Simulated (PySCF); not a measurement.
C₃H₅O (SMILES [CH2-]C(C)=O), charge -1, singlet, geometry from GFN2-xTB (in this run its highest filled SCF level lies above zero, so its values depend strongly on the basis, on diffuse functions most of all); PySCF with M06L/def2-SV(P).

A correct input:

Input for PySCF:
```python
from pyscf import gto, scf, dft

mol = gto.Mole()
mol.atom = '''
    O    -0.676534    0.120809    1.218495
    C    -0.061269    0.128940    0.108473
    C     0.326122    1.211839   -0.611460
    C     0.290182   -1.256711   -0.499632
    H     0.903076   -1.822173    0.205539
    H     0.125148    2.217325   -0.269084
    H     0.850117    1.122950   -1.554894
    H     0.830138   -1.163729   -1.442472
    H    -0.626420   -1.825252   -0.671333
'''
mol.basis = 'def2-sv(p)'
mol.charge = -1
mol.spin = 0
mol.verbose = 4
mol.build()

mf = dft.RKS(mol)
mf.xc = 'm06l'
mf.kernel()
```

It converges to -192.35157 Eh.

Edit:
```diff
 mol.atom = '''
-    O    -0.676534    0.120809    1.218495
-    C    -0.061269    0.128940    0.108473
-    C     0.326122    1.211839   -0.611460
-    C     0.290182   -1.256711   -0.499632
-    H     0.903076   -1.822173    0.205539
-    H     0.125148    2.217325   -0.269084
-    H     0.850117    1.122950   -1.554894
-    H     0.830138   -1.163729   -1.442472
-    H    -0.626420   -1.825252   -0.671333
+O    -0.67653394    0.12080852    1.21849510
+C    -0.06126888    0.12894007    0.10847307
+C     0.32612189    1.21183915   -0.61146032
+C     0.29018244   -1.25671085   -0.49963221
+H     0.12514782    2.21732524   -0.26908379
+H     0.85011731    1.12295012   -1.55489426
+H     0.83013761   -1.16372880   -1.44247163
+H    -0.62642017   -1.82525203   -0.67133345
 '''
```

Task: What does the program do after this edit?

Result: The line of atom 5 (H) was lost. The program stops before any SCF cycle: `RuntimeError: Electron number 31 and spin 0 are not consistent`.

Edit:
```diff
 mol.basis = 'def2-sv(p)'
-mol.charge = -1
+mol.charge = 0
 mol.spin = 0
```

Task: What happens when this is run?

Result: The charge was typed as 0. The program stops before any SCF cycle: `RuntimeError: Electron number 31 and spin 0 are not consistent`.

Edit:
```diff
 mf = dft.RKS(mol)
-mf.xc = 'm06l'
+mf0 = mf
+mf = mf0.density_fit(auxbasis='def2-universal-jkfit')
+mf0.xc = 'm06l'
 mf.kernel()
```

Task: What happens when this is run?

Result: xc was set on the first object after density_fit() had made a second one. The run ends without an error, but with the wrong result: -190.74480 Eh against -192.35157 Eh for the correct input (1008.3 kcal/mol). Signs: functional in use LDA,VWN in place of m06l.

Edit:
```diff
 mf = dft.RKS(mol)
-mf.xc = 'm06l'
+mf.functional = 'm06l'
 mf.kernel()
```

Task: Predict the outcome of the edited job.

Result: The functional was set on a name that is no attribute, so the default LDA ran. The run ends without an error, but with the wrong result: -190.74473 Eh against -192.35157 Eh for the correct input (1008.3 kcal/mol). Signs: functional in use LDA,VWN in place of m06l.
